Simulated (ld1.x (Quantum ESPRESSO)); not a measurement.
**PBE PAW dataset for hafnium, scalar-relativistic all-electron reference.**

ld1.x (Quantum ESPRESSO) 7.5 input, shortened:

```
&input
   title='Hf', zed=72., rel=1, dft='PBE', iswitch=3,
   config='[Xe] 4f14 5d2 6s1.5 6p0'
 /
 &inputp
   pseudotype=3, lpaw=.true., tm=.true., lloc=-1, rcloc=1.65,
   nlcc=.true.,
   which_augfun='PSQ', rmatch_augfun=0.75
 /
8
6S  1  0   1.50   0.00  2.20  2.55  0.0
6S  1  0   0.00   4.50  2.20  2.55  0.0
6P  2  1   0.00   0.00  1.25  1.70  0.0
6P  2  1   0.00   0.05  1.25  1.70  0.0
5D  3  2   2.00   0.00  2.15  2.40  0.0
5D  3  2   0.00   4.15  2.15  2.40  0.0
4F  4  3  14.00   0.00  0.80  1.00  0.0
4F  4  3   0.00   0.30  0.80  1.00  0.0
 &test
   configts(1)='4f14 5d2 6s1.5 6p0'
 /
```

All-electron outer shells of the reference configuration (PBE, scalar-relativistic, ld1.x):

| shell | level (eV) | outermost node (bohr) | outermost maximum (bohr) |
| --- | --- | --- | --- |
| 5s | -70.31 | 0.55 | 1.01 |
| 5p | -38.88 | 0.60 | 1.16 |
| 4f | -20.13 | – | 0.45 |
| 6s | -7.95 | 1.36 | 2.85 |
| 5d | -5.81 | 0.67 | 1.69 |
| 6p | -3.77 | 1.65 | 3.80 |

(1) Is a potential produced?

Results:

(1) No. ld1.x (Quantum ESPRESSO) 7.5 stopped with "run_pseudo: Errors in PS-KS equation": the pseudo-atom solver did not find the valence states with the expected number of nodes, which is the usual sign of a ghost state. Before that it printed "Warning: n=1, l=0 expected 0 nodes, found 1".

Time and hardware: the run behind this lasted 1.4 s of wall time on one thread (processor not recorded).
